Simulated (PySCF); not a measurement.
Which level of theory gave which numbers?

(OMe)2Al-O-SiH3, C₂H₉AlO₃Si.
Cartesian coordinates in Å at the PBE0-D3(BJ)/def2-SVP level; atoms count from 1:
```
atom  x, y, z in Å
Al1   -0.057    0.152    0.163
O2    -0.976   -1.154    0.705
C3    -1.180   -2.481    0.352
O4    -0.168    1.631    0.956
C5    -0.888    2.189    2.004
O6     0.976   -0.010   -1.161
Si7    2.061    0.236   -2.372
H8    -2.237   -2.655    0.080
H9    -0.559   -2.800   -0.506
H10   -0.947   -3.150    1.199
H11   -1.555    1.463    2.504
H12   -1.513    3.026    1.644
H13   -0.204    2.598    2.769
H14    1.376    0.165   -3.699
H15    2.716    1.574   -2.245
H16    3.121   -0.818   -2.328
```

The closed-shell ground state was solved 3 times with PySCF (density fitting, gas phase), always in the pcSseg-1 (pcSseg-2 on Al) basis (197 functions), with these functionals: B3LYP, PBE and PBE0.

| row | total energy (Eh) | HOMO (eV) | LUMO (eV) | dipole (D) |
| --- | --- | --- | --- | --- |
| P | -838.7365 | -6.33 | -1.20 | 1.04 |
| Q | -839.4406 | -7.63 | -0.54 | 1.03 |
| R | -838.7986 | -7.89 | -0.28 | 1.02 |

Question: Which functional belongs to which row?

Answer: P = PBE, Q = B3LYP, R = PBE0. By rising HOMO–LUMO gap: PBE (GGA) 5.13 eV; B3LYP (global hybrid, 20 % exact exchange) 7.09 eV; PBE0 (global hybrid, 25 % exact exchange) 7.61 eV. Total energies of different functionals aren't bounds to one another; each is stationary for its own functional.

One conformer stands for the species.

Wall time of the runs with 16 atoms in the input: B3LYP/pcSseg-1 Al:pcSseg-2 NMR shielding, 19 s; PBE/pcSseg-1 Al:pcSseg-2 NMR shielding, 31 s; PBE0/pcSseg-1 Al:pcSseg-2 NMR shielding, 32 s. They ran on one thread of AMD EPYC 7R43. The times give a sense of scale, and aren't a controlled comparison. The hosts were shared with other jobs.
